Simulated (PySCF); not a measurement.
## Correlation energy of O⁺ (oxygen, charge +1)

[He] 2s2 2p2 3d1, one real determinant (an excited configuration). All numbers are calculated (PySCF 2.14, scalar relativity by spin-free X2C-1e, in aug-cc-pVQZ-DK (6s5p4d3f2g, 80 functions)). Frozen: 1s2; 5 electrons correlated.

```tsv
level	correlation energy (mhartree)
CCSD	-112.12
(T)	-2.89
CCSD(T)	-115.01
```

Diagnostics: T1 = 0.0058, D1 = 0.0150, largest double amplitude 0.117.

The real determinant used has ⟨L²⟩ near 8 against 12 for a pure F term, so it mixes terms. The outer electron is Rydberg-like, and this basis confines it to a smaller radius and binds it less than a complete one would.

Cost of the coupled-cluster step: roughly 40 core-seconds, for 5 correlated electrons.

The reference is one real determinant that mixes LS terms of this configuration.
